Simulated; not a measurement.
Problem. The californium ion Cf26+, configuration [Xe] 4f14 5d4 (the NIST ground configuration). Method: Dirac Kohn-Sham, PBEsol, spin-unpolarised, spherical densities, point nucleus; open shells fill j = l - 1/2 first; computed with a radial shooting solver on a logarithmic mesh with Libxc functionals. Some entries of the table are withheld. Estimate them.

orbital,occ.,eigenvalue (hartree),r(max) (bohr)
1s1/2,2,-5001.465,0.007184
2s1/2,2,-977.4956,0.04390
2p1/2,2,-944.8766,0.03074
2p3/2,4,-751.1716,0.04050
3s1/2,2,-270.0213,0.1244
3p1/2,2,-255.3016,(1)
3p3/2,4,-209.8540,(2)
3d3/2,4,-187.3439,(3)
3d5/2,6,-178.4839,(4)
4s1/2,2,-88.94867,0.2755
4p1/2,2,-82.21029,(5)
4p3/2,4,-69.85132,(6)
4d3/2,4,-59.37623,0.2935
4d5/2,6,-57.14468,0.3036
4f5/2,6,-43.37666,0.2532
4f7/2,8,-42.75543,0.2575
5s1/2,2,-37.59693,0.5532
5p1/2,2,-34.74479,0.5631
5p3/2,4,-31.13069,0.6269
5d3/2,4,-26.79845,0.6508
5d5/2,0,-26.17010,0.6683

Solution. 
(1) 3p1/2 r(max) (bohr): 0.1147
(2) 3p3/2 r(max) (bohr): 0.1339
(3) 3d3/2 r(max) (bohr): 0.1024
(4) 3d5/2 r(max) (bohr): 0.1074
(5) 4p1/2 r(max) (bohr): 0.2709
(6) 4p3/2 r(max) (bohr): 0.3071

Time and hardware: the calculation behind this took 0.21 s of wall time on one thread (processor not recorded).
